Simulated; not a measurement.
Geometry optimisation, DFT PBE-D3(BJ), scalar-relativistic, plane waves, PAW.

The input (input.yaml):

```yaml
crystal:
  lattice:
    - [5.048742, 0.0, 0.0]
    - [2.524371, 4.372339, 0.0]
    - [0.0, 0.0, 15.676426]
  atoms:
    - { symbol: H, position: [0.16666668, 0.16666667, 0.06379005] }
    - { symbol: H, position: [0.66666673, 0.16666667, 0.06379005] }
    - { symbol: H, position: [0.16666669, 0.6666667, 0.06379005] }
    - { symbol: H, position: [0.66666673, 0.6666667, 0.06379005] }
    - { symbol: C, position: [0.16666668, 0.16666667, 0.13395911] }
    - { symbol: C, position: [0.66666673, 0.16666667, 0.13395911] }
    - { symbol: C, position: [0.16666669, 0.6666667, 0.13395911] }
    - { symbol: C, position: [0.66666673, 0.6666667, 0.13395911] }
    - { symbol: C, position: [-0.16666667, 0.33333335, 0.16682917] }
    - { symbol: C, position: [0.33333337, 0.33333335, 0.16682917] }
    - { symbol: C, position: [-0.16666666, 0.83333337, 0.16682917] }
    - { symbol: C, position: [0.33333338, 0.83333337, 0.16682917] }
    - { symbol: C, position: [-0.16666667, 0.33333335, 0.26543936] }
    - { symbol: C, position: [0.33333337, 0.33333335, 0.26543936] }
    - { symbol: C, position: [-0.16666666, 0.83333337, 0.26543936] }
    - { symbol: C, position: [0.33333338, 0.83333337, 0.26543936] }
    - { symbol: C, position: [0.0, 0.0, 0.29830942] }
    - { symbol: C, position: [0.50000004, 0.0, 0.29830942] }
    - { symbol: C, position: [1.0e-08, 0.50000002, 0.29830942] }
    - { symbol: C, position: [0.50000005, 0.50000002, 0.29830942] }
    - { symbol: S, position: [0.16666669, 0.6666667, 0.37230588] }
    - { symbol: H, position: [0.55555562, 0.88888893, 0.36082367] }
    - { symbol: H, position: [0.39687782, 0.3814366, 0.3978219] }
basis:
  ecutwfc: 420.0
kpoints:
  mp_grid: { grid: [3, 3, 1] }
hamiltonian:
  xc: pbe
  dispersion: d3bj
  pseudopotentials: { kind: paw, paw: { folder: soft_1 } }
scf:
  occupations: { method: gaussian, width: 0.05 }
  lower_state_search: "off"
relax:
  f_tol: 0.03
  max_steps: 60
  adjacent_minimum: "off"
  constraints: [{ sites: [0, 1, 2, 3, 4, 5, 6, 7, 8, 9, 10, 11] }]
output:
  write_density: true
  write_potential: true
  elf: true
  volumetric_format: npy
```

Run as:

```bash
$ dft run input.yaml --threads 1 --pin off --max-ram 3072MiB --backend cpu --events-out ev --progress --plain --runs-dir out
```

Problem. Where does it end, and by what steps?

Solution. The forces met the threshold. Limits of this set-up: coarse k mesh, thin slab, slab without dipole correction. After 24 steps the energy has fallen by 5.503 eV; H23 moved furthest, 1.63 Å. The start is strongly strained (largest force component 10 eV/Å), so its close contacts needn't be bonds. Parted: C17–S21 (1.86 → 3.15 Å), C19–S21 (1.86 → 3.22 Å).

```csv
step,energy less start (eV),largest force component (eV/Å),accepted
0,0.0000,10.291,yes
1,-2.9691,5.519,yes
2,-4.2726,1.586,yes
3,-4.6557,0.713,yes
4,-4.6909,0.936,yes
5,-4.7542,0.153,yes
6,-4.7595,0.164,yes
7,-4.7711,0.292,yes
8,-4.7949,0.448,yes
9,-4.8477,0.665,yes
10,-4.9380,0.853,yes
11,-5.0506,0.989,yes
12,-5.2564,0.338,yes
13,-5.3441,0.210,yes
14,-5.3803,0.119,yes
15,-5.4042,0.245,yes
16,-5.4231,0.256,yes
17,-5.4461,0.178,yes
18,-5.4667,0.263,yes
19,-5.4845,0.280,yes
20,-5.4962,0.333,yes
21,-5.5000,0.172,yes
22,-5.4989,0.157,no
23,-5.5028,0.036,yes
24,-5.5030,0.020,yes
```

```xyz
23
Lattice="5.0487 0.0000 0.0000 2.5244 4.3723 0.0000 0.0000 0.0000 15.6764" Properties=species:S:1:pos:R:3
H 1.262 0.729 1.000
H 3.787 0.729 1.000
H 2.524 2.915 1.000
H 5.049 2.915 1.000
C 1.262 0.729 2.100
C 3.787 0.729 2.100
C 2.524 2.915 2.100
C 5.049 2.915 2.100
C 0.000 1.457 2.615
C 2.524 1.457 2.615
C 1.262 3.644 2.615
C 3.787 3.644 2.615
C -0.009 1.466 4.208
C 2.506 1.473 4.181
C 1.261 3.656 4.265
C 3.769 3.665 4.186
C -0.010 0.019 4.586
C 2.500 0.022 4.681
C 1.245 2.202 4.525
C 3.768 2.207 4.691
S 3.761 2.244 6.530
H 4.994 4.416 5.777
H 4.432 1.042 6.580
```

Time of the run: 3.7 min on 1 thread of Arm Neoverse V2, on a shared host, peak memory 0.5 GiB.
